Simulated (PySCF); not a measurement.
Static polarisabilities and like-pair C6 coefficients by linear response at wB97X-D/def2-SVPD (PySCF, frozen core in the response, non-relativistic, gas phase), PBE0-D3(BJ)/def2-SVP geometries, one conformer each; atomic units unless stated. Spin–orbit coupling is left out although an atom past zinc is present.

```tsv
label	species	α	C6
P	`BSC(F)(F)F` (CH2BF3S)	50.5	1102
Q	`BCC` (C2H7B)	41.5	714.7
R	`CC(C)(C)C[AsH2]` (C5H13As)	94.7	3512
S	`C[C@H](S)CC(F)F` (C4H8F2S)	72.2	2313
```

Problem. Estimate the unlike-pair coefficients by the rule C6(AB) = 2·C6(AA)·C6(BB) / [C6(AA)·αB/αA + C6(BB)·αA/αB], and compare with the geometric mean.

Solution. 
```json
{"pair": "PQ", "combination rule": "887.4", "geometric mean": "887.6", "ratio": "1.000"}
{"pair": "PR", "combination rule": "1965", "geometric mean": "1968", "ratio": "0.999"}
{"pair": "PS", "combination rule": "1597", "geometric mean": "1597", "ratio": "1.000"}
{"pair": "QR", "combination rule": "1584", "geometric mean": "1584", "ratio": "1.000"}
{"pair": "QS", "combination rule": "1285", "geometric mean": "1286", "ratio": "0.999"}
{"pair": "RS", "combination rule": "2845", "geometric mean": "2850", "ratio": "0.998"}
```

The rule is exact for one-pole polarisabilities and never exceeds the geometric mean; the two meet where both partners have the same effective excitation energy. These unlike-pair values are estimates, not computed integrals.

Timing: 4 timed runs behind this (TDDFT wB97X-D/def2-SVPD; inputs of 8 to 19 atoms) needed 8.2 to 95 s of wall time each, on one thread (processor not recorded).
